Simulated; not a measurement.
Two isomers of C2H7InO: A = `CC[O][InH2]`, B = `C[O][InH][CH3]`.

Program: an electronic-structure code. Geometries: PBE0-D4/def2-TZVP. ΔE: electronic, gas phase. CBS: MP2 limit from def2 TZ/QZ plus the TZ coupled-cluster correction, frozen cores. Functionals use def2-TZVPP. def2 core potentials past Kr. For In outer-core shells are correlated without core-valence functions, which leaves a few kJ/mol of doubt a bond. Each species was taken in one conformer, which may not be the lowest.

(1) Which isomer does CCSD(T)/CBS put lower? Give the gap. (An estimate is asked.)

(2) Give E(B) − E(A) in kcal/mol with B2PLYP, HF/def2-TZVPP, ωB97M-V, r2SCAN-D4, PBE0-D4, CCSD(T)/def2-SVP, CCSD/def2-TZVPP. (Best estimate.)

(3) Does the order hold for the free energy at 298.15 K (harmonic terms from PBE0-D4)? (Best estimate.)

Largest T1 diagnostic: 0.016.

Answers

(1) The program gave: B, by 4.6 kcal/mol.

(2) Computed: B2PLYP -4.8, HF/def2-TZVPP -2.5, ωB97M-V -3.5, r2SCAN-D4 -3.7, PBE0-D4 -3.4, CCSD(T)/def2-SVP -0.7, CCSD/def2-TZVPP -4.3. None reverses the order clearly.

(3) The calculation gave: Yes: G(B) − G(A) = -4.9 kcal/mol, for one conformer each. Modes under 60 cm⁻¹, often nearly free rotors, make the harmonic entropy too high.

From BLYP to BHLYP (50 % exact exchange), in def2-TZVPP and without D4, E(B) − E(A) moves by +1.7 kcal/mol. Leaving LDA and LC-ωPBE aside and taking each functional with its dispersion term where it has one, the values, not all of them listed here, spread over 3.6 kcal/mol, from B2PLYP to B97M-V. LDA lies +2.9 kcal/mol from PBE without D4.

Wall-clock times of runs on species here (11 atoms): LC-wPBE/def2-TZVPP single point (2 runs), 2.6 to 4.1 s each; CCSD(T)/def2-SVP single point (2 runs), 7 to 11 s each; wB97M-V/def2-TZVPP single point (2 runs), 11 to 17 s each; PBE0-D4/def2-TZVP vibrational analysis (2 runs), 2.1 to 5.3 min each. They ran on 2 to 4 threads of Arm Neoverse V2 (where recorded). Some hosts were shared, and the program was a development build.
